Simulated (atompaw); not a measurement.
## Cr (Z = 24): PAW (atompaw) pseudisation with PBEsol, scalar-relativistic reference atom.

atompaw 4.2.0.5 input, output lines left out:

```
Cr 24
GGA-PBESOL scalarrelativistic loggrid 1500 logderivrange -4 5 226
4 4 3 0 0 0
4 0 0
4 1 0
3 2 4
0 0 0
c
c
c
v
c
c
v
v
2
2.35 2.05 2.10 1.45
y
3.9
n
y
-0.65
n
y
3.65
n
custom polynom2 7 10 vanderbiltortho besselshape
3 0.5 vpsmatchnc
2.35
2.35
2.35
2.15
2.35
2.35
```

All-electron outer shells of the reference configuration (PBEsol, scalar-relativistic, ld1.x):

```csv
shell,level (eV),outermost node (bohr),outermost maximum (bohr)
3p,-66.31,0.33,0.80
3d,-22.81,–,0.82
4s,-18.42,1.10,2.36
4p,-13.23,1.20,2.78
```

Does the generator finish with these settings?

No. atompaw 4.2.0.5 stopped with "atompaw: The overlap operator has at least one negative eigenvalue!": the overlap operator built from these waves and projectors is not positive definite.

The atompaw run behind this lasted 2.1 s of wall time on one thread (processor not recorded).
